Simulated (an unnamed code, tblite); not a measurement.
Cost and result up the ladder for tetramethylammonium bromide, `C[N+](C)(C)C.[Br-]` (18 atoms). Charge 0, multiplicity 1. Geometry: B3LYP-D4/def2-SVP.

```xyz
18

C    -1.0771    0.0060   -1.3274
N    -0.1382    0.0008   -0.1703
C     0.0357    1.3993    0.3629
C     1.2072   -0.5273   -0.5963
C    -0.6770   -0.8752    0.9310
H    -0.6667    0.6433   -2.1216
H    -1.1968   -1.0200   -1.6991
H    -2.0490    0.3986   -1.0011
H    -0.9463    1.7705    0.6842
H     0.7428    1.3328    1.2156
H     0.4357    2.0285   -0.4432
H     1.0724   -1.5485   -0.9763
H     1.5990    0.1250   -1.3879
H     1.8585   -0.5103    0.3021
H    -0.7866   -1.8947    0.5384
H    -1.6532   -0.4792    1.2404
H     0.0588   -0.8373    1.7610
Br    2.1807   -0.0124    2.6878
```

The unnamed code on 4 threads of Arm Neoverse V2 on a shared host; xTB runs through tblite. Times are rough, summed over both states, and most runs start from the orbitals of an earlier one. PBE0-D4/def2-TZVP serves as the yardstick here, not as an exact answer. The other state is a triplet.

The xTB rows come from tblite.

xTB has no spin-polarisation term.

```tsv
level	functions	wall time	vertical triplet (eV)	difference from PBE0-D4/def2-TZVP (eV)
GFN2-xTB	41	-	7.57	2.31
GFN1-xTB	53	-	5.01	-0.25
PBE-D4/def2-TZVP	275	14 s	4.95	-0.30
PBE0-D4/def2-TZVP (with forces)	275	52 s	5.25	0.00
```
